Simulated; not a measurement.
Reactions of BFH$_{6}$OSi$_{2}$, SMILES `OB[SiH2][SiH2]F`.

Computed with an electronic-structure code on PBE0-D4/def2-TZVP structures; ΔE is electronic, products minus reactants. CCSD(T)/CBS adds triple-zeta CCSD(T) − MP2 to the extrapolated MP2 energy (def2 sets, frozen cores). This one scheme is used for every species. Functionals use def2-TZVPP. For Ga, Ge outer-core shells are correlated without core-valence functions, which leaves a few kJ/mol of doubt a bond. Scalar relativity is left out up to krypton. Each species was taken in one conformer, which may not be the lowest. Close contacts that the SMILES don't draw, and that count in the energies: Ga···O 2.21 Å in `OB[NH][GaH2]`.

```json
{"reaction": "`OB[SiH2][SiH2]F` + H₂O → `OBO` + `F[SiH2][SiH3]`", "r2SCAN-D4 (kcal/mol)": "-36.4", "CCSD(T)/CBS(def2) (kcal/mol)": "-35.3"}
{"reaction": "`OB[SiH2][SiH2]F` + `CC(=N)S` → `CC(=N)SBO` + `F[SiH2][SiH3]`", "r2SCAN-D4 (kcal/mol)": "-19.4", "CCSD(T)/CBS(def2) (kcal/mol)": "-19.1"}
{"reaction": "`OB[SiH2][SiH2]F` + CH₄ → `C[SiH2][SiH2]F` + `BO`", "r2SCAN-D4 (kcal/mol)": "0.9", "CCSD(T)/CBS(def2) (kcal/mol)": "-0.7"}
{"reaction": "`OB[SiH2][SiH2]F` + `O=CO` → `O=CO[SiH2]F` + `OB[SiH3]`", "r2SCAN-D4 (kcal/mol)": "-19.4", "CCSD(T)/CBS(def2) (kcal/mol)": "-21.9"}
{"reaction": "`OB[SiH2][SiH2]F` + `[NH2][GaH2]` → `OB[NH][GaH2]` + `F[SiH2][SiH3]`", "r2SCAN-D4 (kcal/mol)": "-26.7", "CCSD(T)/CBS(def2) (kcal/mol)": "-27.0"}
{"reaction": "`OB[SiH2][SiH2]F` + `[BH2][GeH]([CH3])[F]` → `[CH3][GeH]([F])[SiH2]F` + `B[SiH2]BO`", "r2SCAN-D4 (kcal/mol)": "0.7", "CCSD(T)/CBS(def2) (kcal/mol)": "1.9"}
```

Largest T1 diagnostic: 0.016, for `O=CO`.

Wall-clock times of runs on species here (3 to 12 atoms): PBE0-D4/def2-TZVPP single point (17 runs), 0.2 to 5.5 s each; PBE0-D4/def2-TZVP vibrational analysis (12 runs), 0.8 s to 2.4 min each. They ran on 2 to 4 threads of various AMD EPYC, Arm Neoverse and Intel Xeon processors (where recorded). Some hosts were shared with other jobs. The program was a development build.
